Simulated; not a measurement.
Reactions of FGe2H5O (`[OH][GeH2][GeH2][F]`).

Calculated with an electronic-structure code (gas phase, PBE0-D4/def2-TZVP geometries, no zero-point term in ΔE). CCSD(T)/CBS adds triple-zeta CCSD(T) − MP2 to the extrapolated MP2 energy (def2 sets, frozen cores). This one scheme is used for every species. DFT in def2-TZVPP. Elements past krypton have def2 core potentials. For Ge, I outer-core shells are correlated without core-valence functions, which leaves a few kJ/mol of doubt a bond. Scalar relativity is left out up to krypton. One conformer a species, not always the lowest.

```tsv
reaction	CCSD/CBS(def2) (eV)	ωB97M-V (eV)	MP2/CBS(def2) (eV)	ωB97X-V (eV)
`[OH][GeH2][GeH2][F]` + HI → `[F][GeH2][I]` + `[OH][GeH3]`	-0.66	-0.64	-0.75	-0.65
`[OH][GeH2][GeH2][F]` + H–F → `[F][GeH2][F]` + `[OH][GeH3]`	-0.47	-0.53	-0.46	-0.57
`[OH][GeH2][GeH2][F]` + GeH₄ → `[F][GeH2][GeH3]` + `[OH][GeH3]`	-0.06	-0.05	-0.07	-0.04
`[OH][GeH2][GeH2][F]` + `CC=N` → `C[C](=N)[GeH2][OH]` + `[F][GeH3]`	0.32	0.32	0.25	0.32
`[OH][GeH2][GeH2][F]` + `O[SiH2]O` → `O[SiH2][O][GeH2][OH]` + `[F][GeH3]`	-0.39	-0.37	-0.41	-0.41
`[OH][GeH2][GeH2][F]` + `NCF` → `[OH][GeH2][NH]CF` + `[F][GeH3]`	-0.02	-0.01	-0.07	-0.03
`[OH][GeH2][GeH2][F]` + `BCS` → `BC[S][GeH2][F]` + `[OH][GeH3]`	-0.38	-0.37	-0.46	-0.38
`[OH][GeH2][GeH2][F]` + `N[SiH](F)Cl` → `[OH][GeH2][F]` + `N[SiH](Cl)[GeH2][F]`	0.95	0.93	0.94	0.87
`[OH][GeH2][GeH2][F]` + H₂ → `[F][GeH2][GeH3]` + H₂O	-0.14	-0.07	-0.05	-0.05
`[OH][GeH2][GeH2][F]` + `O[SiH](O)O` → `[OH][GeH2][O][SiH](O)O` + `[F][GeH3]`	-0.48	-0.48	-0.50	-0.51
```

Give the CCSD(T)/CBS values in the same order. (An estimate is asked.)

The program gave: -0.65, -0.45, -0.06, 0.29, -0.39, -0.03, -0.40, 0.93, -0.10, -0.48 eV.

Largest T1 diagnostic: 0.012, for `C[C](=N)[GeH2][OH]`.

Wall times of runs on species here (2 to 12 atoms): PBE0-D4/def2-TZVPP single point (24 runs), 0.05 to 6 s each on 2 to 4 threads, plus one NVIDIA H100 GPU for one of the runs; PBE0-D4/def2-TZVP vibrational analysis (18 runs), 0.15 s to 3.1 min each on 2 to 4 threads. They ran on various AMD EPYC, Arm Neoverse and Intel Xeon processors (where recorded). Some hosts and some GPUs were shared with other jobs. The program was a development build.
